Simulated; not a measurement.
# Molecular dynamics of C₂H₈FNSi

Input file:

```yaml
crystal:
  periodic: [false, false, false]
  atoms:
    - { symbol: C, position_ang: [-1.168388, 0.966658, 1.068076] }
    - { symbol: Si, position_ang: [0.235143, 1.100983, -0.189405] }
    - { symbol: "N", position_ang: [1.237564, -0.364698, -0.361718] }
    - { symbol: C, position_ang: [0.503996, -1.60061, -0.817943] }
    - { symbol: F, position_ang: [1.411303, -2.524115, -1.380708] }
    - { symbol: H, position_ang: [-1.881239, 0.170233, 0.797685] }
    - { symbol: H, position_ang: [-0.789738, 0.75009, 2.080781] }
    - { symbol: H, position_ang: [-1.730649, 1.914452, 1.118339] }
    - { symbol: H, position_ang: [-0.330315, 1.373677, -1.503296] }
    - { symbol: H, position_ang: [1.133526, 2.172883, 0.218551] }
    - { symbol: H, position_ang: [1.719338, -0.605908, 0.550359] }
    - { symbol: H, position_ang: [-0.064072, -2.118621, 0.019961] }
    - { symbol: H, position_ang: [-0.256069, -1.269725, -1.585882] }
basis:
  gaussian: { orbitals: STO-3G }
hamiltonian:
  xc: pbe
  dispersion: d4
md:
  timestep: 1.0
  n_steps: 600
  ensemble: nve_milne
  temperature: 1000.0
  initial_velocities: maxwell_boltzmann
  seed: 448137
  masses: [{ species: H, mass: 2.014 }]
scf:
  lower_state_search: "off"
```

Run as:

```bash
$ dft run input.yaml --threads 1 --pin off --max-ram 2048MiB --backend cpu --events-out ev --progress --plain --runs-dir out
```

It starts from a relaxed structure.

Output, in part (step lines, the closing report, with atoms numbered from 0):

```
md step     0: t =     0.00 fs  T =  1000.0 K  F+E_penalty+E_count = -14101.29546146 eV  E_kin = 1.421860 eV  conserved = -14099.87360147 eV  (13 SCF iters)
[... lines left out ...]
Total energy: -14100.54120129 eV, -518.1853314573 hartree
Atom 0 at    -1.185677     1.192854     1.013288 Å, force    -0.194489     1.159739     1.094391 eV/Å
Atom 1 at     0.199085     0.933718    -0.231848 Å, force     1.476373     0.585897     2.039409 eV/Å
Atom 2 at     1.237611    -0.494284    -0.035148 Å, force    -3.362322    -1.206745    -2.876388 eV/Å
Atom 3 at     0.585827    -1.804023    -0.610052 Å, force     0.821507     2.725004    -1.359275 eV/Å
Atom 4 at     1.393424    -2.192673    -1.715685 Å, force    -0.181341    -0.580417     0.418692 eV/Å
Atom 5 at    -1.584619     0.330761     1.566136 Å, force     0.200469    -0.231136     0.051360 eV/Å
Atom 6 at    -0.837544     1.990724     1.774883 Å, force    -0.587108    -1.465514    -1.091644 eV/Å
Atom 7 at    -2.039690     1.634875     0.487847 Å, force    -0.352804     0.196191    -0.097059 eV/Å
Atom 8 at    -0.211234     1.156413    -1.582891 Å, force    -0.298188    -0.395850    -0.679205 eV/Å
Atom 9 at     0.951968     2.104958     0.198373 Å, force     0.623975    -0.108354    -0.531519 eV/Å
Atom 10 at     1.868326    -0.664923     0.734588 Å, force     0.912329    -0.156315     1.650708 eV/Å
Atom 11 at     0.398266    -2.612533     0.103862 Å, force     0.561717    -0.955772     1.132959 eV/Å
Atom 12 at    -0.458444    -1.581876    -1.018843 Å, force     0.379883     0.433272     0.247571 eV/Å
Dipole moment:    -0.180813    -0.069807     0.212029 e Å
```

The steps, from the saved trajectory:

```
time (fs)  T (K)  potential energy less start (eV)  conserved less start (meV/atom)
      0.0   1000                             0.000                             0.00
     20.0    423                             0.821                            -0.02
     40.0    553                             0.635                             0.02
     60.0    299                             0.996                            -0.03
     80.0    713                             0.408                             0.01
    100.0    434                             0.805                            -0.01
    120.0    572                             0.608                            -0.01
    140.0    318                             0.969                             0.01
    160.0    601                             0.567                            -0.03
    180.0    332                             0.950                             0.00
    200.0    629                             0.528                             0.04
    220.0    495                             0.717                            -0.07
    240.0    609                             0.557                             0.03
    260.0    439                             0.798                            -0.01
    280.0    601                             0.566                            -0.08
    300.0    566                             0.617                             0.02
    320.0    687                             0.445                            -0.04
    340.0    421                             0.823                            -0.07
    360.0    422                             0.821                            -0.05
    380.0    386                             0.872                            -0.04
    400.0    525                             0.674                            -0.03
    420.0    453                             0.778                             0.04
    440.0    503                             0.707                             0.02
    460.0    524                             0.677                            -0.06
    480.0    351                             0.922                            -0.04
    500.0    473                             0.748                            -0.08
    520.0    569                             0.613                             0.00
    540.0    695                             0.432                            -0.07
    560.0    438                             0.798                            -0.05
    580.0    410                             0.837                            -0.10
    600.0    470                             0.754                             0.05
```

The run went to its last step. The conserved energy stayed within 0.18 meV per atom of its start (net change 0.053 meV per atom), so the integration is sound. The temperature averaged 0.51 of the 1000 K drawn at the start: a run that starts near a minimum puts about half its kinetic energy into the potential. A run of 0.6 ps of so small a system gives no equilibrium averages. Limits of this set-up: minimal basis.

The same pairs are bonded in the first frame and the last. Pairs count as bonded within 1.25 times the sum of covalent radii (0.12 Å more for H–H).

Last frame:

```xyz
13
Properties=species:S:1:pos:R:3
C -1.186 1.193 1.013
Si 0.199 0.934 -0.232
N 1.238 -0.494 -0.035
C 0.586 -1.804 -0.610
F 1.393 -2.193 -1.716
H -1.585 0.331 1.566
H -0.838 1.991 1.775
H -2.040 1.635 0.488
H -0.211 1.156 -1.583
H 0.952 2.105 0.198
H 1.868 -0.665 0.735
H 0.398 -2.612 0.104
H -0.458 -1.582 -1.019
```

Run time: 15 min on 1 thread of Arm Neoverse V2, on a shared host, peak memory 0.09 GiB.
